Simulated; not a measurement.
`C=C[SiH2]I` + HCl → `Cl[SiH2]I` + ethylene at 700 K and 1 bar (ligand exchange at the Si–C bond).

Program: an electronic-structure code. Geometries: PBE0-D4/def2-TZVP. ΔE: electronic, gas phase. CCSD(T)/CBS is the MP2 limit (def2-TZVPP, def2-QZVPP) plus CCSD(T) − MP2 in def2-TZVPP, frozen cores. This one scheme is used for every species. Elements past krypton have def2 core potentials. For I outer-core shells are correlated without core-valence functions, which leaves a few kJ/mol of doubt a bond. One conformer a species, not always the lowest.

| species | CCSD(T)/CBS energy (Eh) | H − E (kJ/mol) | S (J/(mol·K)) |
| --- | --- | --- | --- |
| `C=C[SiH2]I` | -665.64962 | 225.0 | 439.2 |
| HCl | -460.38127 | 38.4 | 211.8 |
| `Cl[SiH2]I` | -1047.58245 | 97.2 | 378.9 |
| `C=C` | -78.48111 | 168.9 | 268.4 |

H − E and S are ideal-gas, rigid-rotor, harmonic terms from PBE0-D4/def2-TZVP, for one conformer and one mirror image of each species. 1 Eh = 2625.50 kJ/mol, R = 8.31446 J/(mol·K).

Problem. By hand: ΔE, ΔH, ΔS and ΔG.

Solution. ΔE = (-1047.58245) + (-78.48111) − (-665.64962) − (-460.38127) = -0.03267 Eh = -85.8 kJ/mol. Δ(H − E) = 97.2 + 168.9 − 225.0 − 38.4 = 2.7, so ΔH = -83.1 kJ/mol. ΔS = 378.9 + 268.4 − 439.2 − 211.8 = -3.7 J/(mol·K). ΔG = -83.1 − 700 × (-3.7)/1000 = -80.5 kJ/mol.

Problem. By hand: the equilibrium constant, and the temperature at which ΔG would vanish if ΔH and ΔS stayed fixed.

Solution. log₁₀ K = −ΔG/(RT ln 10) = 6.0. ΔG = 0 at ΔH/ΔS = 22459 K, far beyond where these terms or the molecules hold.

The number of gas molecules stays the same, so ΔS is small and ΔH decides. A doubt of 5 kJ/mol in ΔE shifts log₁₀ K by 0.4 here. Other conformers and mirror images would add mixing entropy, several J/(mol·K) or more a flexible species. These are equilibria of isolated gas molecules and say nothing of rates. Largest T1 diagnostic: 0.011 (customary marks: 0.02 for closed shells, 0.045 for open ones).

Wall-clock times of runs on species here (2 to 9 atoms): PBE0-D4/def2-TZVPP single point (4 runs), 0.2 to 2.6 s each; CCSD(T)/def2-TZVPP single point (4 runs), 0.25 s to 2.1 min each; PBE0-D4/def2-TZVP relaxation (4 runs), 0.65 to 30 s each; PBE0-D4/def2-TZVP vibrational analysis (4 runs), 1.5 s to 1.8 min each. They ran on 2 to 4 threads of AMD EPYC 7R13 or Arm Neoverse V1 (where recorded). Some hosts were shared, so the times are rough. The program was a development build.
